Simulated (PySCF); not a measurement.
Screening by computed properties: pick the candidate that meets the target.

Each SMILES stands for a single optimised conformer of the isolated species, non-relativistic unless stated; the electronic structure was computed with PySCF and density fitting.

Dipoles, sizes and rotational constants follow the conformer. The torsions of the flexible species, by atom-mapped SMILES:
- `[CH2:1]=[CH:2]/[CH:3]=[CH:4]\[C:5](=[CH2:6])[CH2:7][SiH3:8]`: C1–C2–C3–C4 172°, C3–C4–C5–C6 -43°, C4–C5–C7–Si8 82°
- `[CH2:1]=[CH:2][C:3]1([CH:4]=[CH2:5])[SiH2:6][C@H:7]1[CH3:8]`: C1–C2–C3–C4 -114°, C2–C3–C4–C5 18°
- `[F:1][CH:2]([F:3])[SiH2:4][C@@H:5]([SiH3:6])[SiH2:7][PH2:8]`: F1–C2–Si4–C5 -72°, C2–Si4–C5–Si6 45°, Si4–C5–Si7–P8 43°, H–P8–Si7–C5 160°, H–P8–Si7–C5 67°
- `[CH:1]#[C:2][c:3]1[cH:4][cH:5][cH:6][c:7]([Cl:8])[c:9]1[CH2:10][CH3:11]`: C7–C9–C10–C11 88°
- `[CH3:1][CH2:2][O:3][C@H:4]([CH3:5])[O:6][CH2:7][F:8]`: C1–C2–O3–C4 174°, C2–O3–C4–C5 -174°, O3–C4–O6–C7 -146°, C4–O6–C7–F8 -72°
- `[CH3:1][C:2](=[S:3])[C:4]1=[CH:5][CH:6]=[CH:7][CH2:8][CH2:9]1`: C1–C2–C4–C5 3°

The conformers of `[SiH3]C[C@@]12CC=C[C@@H]1C2` aren't listed.

Task: Wanted: smallest rotational constant above 0.8 GHz (GFN2-xTB) and dipole moment above 1 D (PBE0/pcSseg-1), at GFN2-xTB geometries. Which candidate meets both?
A. `CCO[C@H](C)OCF`
B. `N#CC#Cc1cn([SiH3])cn1`
C. `C=CC1(C=C)[SiH2][C@H]1C`
D. `C#CC1=CC=CC(Cl)=C1CC`
E. `FC(F)[SiH2][C@@H]([SiH3])[SiH2]P`
F. `C1=C(CCC=C1)C(=S)C`
G. `C(C[SiH3])(/C=C\C=C)=C`

Result: A. Computed values:
```csv
species,smallest rotational constant,dipole moment
N#CC#Cc1cn([SiH3])cn1,0.383 GHz,9.21 D
FC(F)[SiH2][C@@H]([SiH3])[SiH2]P,0.439 GHz,1.57 D
C#CC1=CC=CC(Cl)=C1CC,0.552 GHz,1.15 D
C(C[SiH3])(/C=C\C=C)=C,0.642 GHz,0.39 D
C1=C(CCC=C1)C(=S)C,0.723 GHz,3.61 D
CCO[C@H](C)OCF,0.855 GHz,2.31 D
C=CC1(C=C)[SiH2][C@H]1C,1.255 GHz,0.79 D
```

Task: Wanted: HOMO energy below -7.6 eV (PBE0/pcSseg-1) and HOMO–LUMO gap above 7.2 eV (PBE0/pcSseg-1), at GFN2-xTB geometries. Which candidate meets both?
A. `CC(=S)C1=CC=CCC1`
B. `[SiH3]C[C@]12[C@@H](C2)C=CC1`
C. `CCO[C@H](C)OCF`
D. `CCC#C[SiH]1CCC1`
E. `N#CC#CC1=CN([SiH3])C=N1`
F. `C=C/C=C\C(=C)C[SiH3]`
G. `C#Cc1cccc(Cl)c1CC`

Result: C. Computed values:
```csv
species,HOMO energy,HOMO–LUMO gap
CCO[C@H](C)OCF,-7.95 eV,9.40 eV
CCC#C[SiH]1CCC1,-7.33 eV,7.28 eV
N#CC#CC1=CN([SiH3])C=N1,-7.16 eV,5.47 eV
C#Cc1cccc(Cl)c1CC,-7.04 eV,5.80 eV
[SiH3]C[C@]12[C@@H](C2)C=CC1,-6.59 eV,7.04 eV
C=C/C=C\C(=C)C[SiH3],-6.33 eV,5.16 eV
CC(=S)C1=CC=CCC1,-6.08 eV,3.42 eV
```

Timing: 9 timed runs behind this (PBE0/pcSseg-1 NMR shielding; inputs of 15 to 20 atoms) took 26 s to 1.7 min of wall time each (median 78 s), on one thread of various Arm Neoverse and Intel Xeon processors (where recorded). Some hosts were shared with other jobs, which can slow a run.
